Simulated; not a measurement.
Values are calculated unless marked as measured or tabulated.
Ionisation ladder of lawrencium, from Lr66+ to Lr87+. Each ion is in the ground configuration listed by NIST, and IE = E(next ion) - E(this ion). Code: a radial shooting solver on a logarithmic mesh with Libxc functionals. Model: Dirac Kohn-Sham, PBE, spin-unpolarised, spherical densities, point nucleus; open shells are shared between the two j in proportion to 2j + 1.

species      configuration  E (hartree)  IE, Delta-SCF (eV)  -e(HOMO) (eV)   HOMO  <r> HOMO (bohr)  IE, NIST (eV)    kind  error (eV)
Lr66+             [Kr] 4d1  -34006.8837              4571.7         4482.4  4d5/2            0.261           4630  theory       -58.3
Lr67+                 [Kr]  -33838.8757              5191.2         4952.6  4p3/2            0.267           4990  theory      +201.2
Lr68+    [Ar] 3d10 4s2 4p5  -33648.1037              5281.4         5041.0  4p3/2            0.266           5070  theory      +211.4
Lr69+    [Ar] 3d10 4s2 4p4  -33454.0173              5371.8         5129.5  4p3/2            0.265           5160  theory      +211.8
Lr70+    [Ar] 3d10 4s2 4p3  -33256.6091              5462.3         5218.3  4p3/2            0.264           5250  theory      +212.3
Lr71+    [Ar] 3d10 4s2 4p2  -33055.8738              5552.9         5307.1  4p3/2            0.263           5920  theory      -367.1
Lr72+    [Ar] 3d10 4s2 4p1  -32851.8082              5643.6         5395.9  4p3/2            0.262           6030  theory      -386.4
Lr73+        [Ar] 3d10 4s2  -32644.4090              6329.1         6281.2  4s1/2            0.239           6290  theory       +39.1
Lr74+        [Ar] 3d10 4s1  -32411.8188              6425.5         6377.2  4s1/2            0.238           6390  theory       +35.5
Lr75+            [Ar] 3d10  -32175.6867             10060.7         9829.6  3d5/2            0.118           9920  theory      +140.7
Lr76+             [Ar] 3d9  -31805.9611             10261.4        10027.8  3d5/2            0.117          10110  theory      +151.4
Lr77+             [Ar] 3d8  -31428.8604             10463.6        10227.4  3d5/2            0.117          10310  theory      +153.6
Lr78+             [Ar] 3d7  -31044.3306             10667.2        10428.6  3d5/2            0.116          10520  theory      +147.2
Lr79+             [Ar] 3d6  -30652.3183             10872.2        10631.1  3d5/2            0.116          10720  theory      +152.2
Lr80+             [Ar] 3d5  -30252.7712             11078.7        10835.0  3d5/2            0.115          10920  theory      +158.7
Lr81+             [Ar] 3d4  -29845.6381             11286.4        11040.3  3d5/2            0.114          11470  theory      -183.6
Lr82+             [Ar] 3d3  -29430.8688             11495.6        11246.9  3d5/2            0.114          11680  theory      -184.4
Lr83+             [Ar] 3d2  -29008.4148             11705.9        11454.7  3d5/2            0.113          11910  theory      -204.1
Lr84+             [Ar] 3d1  -28578.2296             11917.5        11663.8  3d5/2            0.113          12120  theory      -202.5
Lr85+                 [Ar]  -28140.2686             13365.8        12645.2  3p3/2            0.126          12710  theory      +655.8
Lr86+         [Ne] 3s2 3p5  -27649.0838             13560.2        12834.4  3p3/2            0.126          12890  theory      +670.2
Lr87+         [Ne] 3s2 3p4  -27150.7543             13755.0        13024.0  3p3/2            0.125          13090  theory      +665.0

Reference values: NIST Atomic Spectra Database (exp. = measured, semi-emp. = semi-empirical, theory = theoretical value adopted there). The ionisation energy per charge of the ion left behind rises most, in proportion, at Lr75+ ([Ar] 3d10), from 85.673 to 132.38 eV. Spin polarisation and multiplet splitting are left out, so open shells lie too high by an amount that depends on their filling. Sharing an open shell by 2j + 1 raises it above the true ground level by a part of the spin-orbit splitting, which enters the differences from NIST.

Beside tabulated values, note that spin-unpolarised runs miss the spin-polarisation part of the exchange energy of open shells.

Time and hardware: 23 timed runs behind this took 0.05 to 0.1 s of wall time each (median 0.07 s), on one thread (processor not recorded).
